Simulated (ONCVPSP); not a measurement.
# Plane-wave convergence, ONCV potential for Np (Z = 93)

* Element: Np (Z = 93)
* Generator: ONCVPSP 4.0.1
* Type: optimised norm-conserving Vanderbilt (ONCV)
* Functional: PBE
* Relativity: fully relativistic
* Frozen core: [Xe] 4f14 5d10
* Valence charge: 15
* Reference configuration: 5f4 6s2 6p6 6d1 7s1.75 7p0.25
* Partial waves: 6s+7s: rc 2.40 bohr, ncon 4, nbas 8, qcut 4.9 1/bohr, 2 projectors; 6p+7p: rc 3.30 bohr, ncon 5, nbas 8, qcut 3.3 1/bohr, 2 projectors; 6d: rc 2.55 bohr, ncon 4, nbas 7, qcut 4 1/bohr, 2 projectors, debl 0.5 Ha; 5f: rc 1.70 bohr, ncon 4, nbas 9, qcut 8.9 1/bohr, 2 projectors, debl 2.6 Ha
* Local potential: polynomial inside 1.30 bohr (lpopt 2, dvloc0 0 Ha)
* Core correction: none

Open shells are filled in proportion to 2j + 1.

For each optimised wave give the share of its norm inside rc, the residual kinetic energy above qcut (Ha) and the cutoffs (Ha) for errors of 10, 1, 0.1 and 0.01 mHa per electron.

```
               wave  norm inside rc  residual KE  10 mHa  1 mHa  0.1 mHa  0.01 mHa
                 6s           0.967      9.1e-06     6.3    8.6     10.4      12.2
                 7s           0.089      1.5e-05     4.8    8.3     10.5      12.9
           6p j=3/2           0.974      9.5e-05     3.5    4.6      5.7      10.2
           7p j=3/2           0.059      1.3e-05     2.2    3.5      4.7       6.1
           6p j=1/2           0.993      1.1e-03     4.2    5.7     14.8      18.1
           7p j=1/2           0.127      2.5e-04     3.2    4.7      5.9      11.0
           6d j=5/2           0.349      3.0e-05     3.3    4.6      5.7      19.3
d projector 2 j=5/2           0.210      4.0e-05     3.6    4.9      6.0      14.0
           6d j=3/2           0.408      1.7e-05     3.7    5.0      6.4      14.4
d projector 2 j=3/2           0.204      2.4e-05     3.9    5.2      6.8      11.9
           5f j=7/2           0.732      6.4e-05    29.6   34.3     39.0     107.4
f projector 2 j=7/2           0.107      2.4e-04    30.6   36.3     49.7     133.3
           5f j=5/2           0.755      7.2e-05    29.9   34.6     39.2     109.8
f projector 2 j=5/2           0.109      2.7e-04    30.9   36.6     51.4     135.6
```

The occupied waves need 35 Ha and 39 Ha for 1 and 0.1 mHa. Note: no bound ghost flagged; GHOST(+) flagged for s at 48.3 eV.

Time and hardware: the ONCVPSP run behind this took 10 s on one thread (processor not recorded).
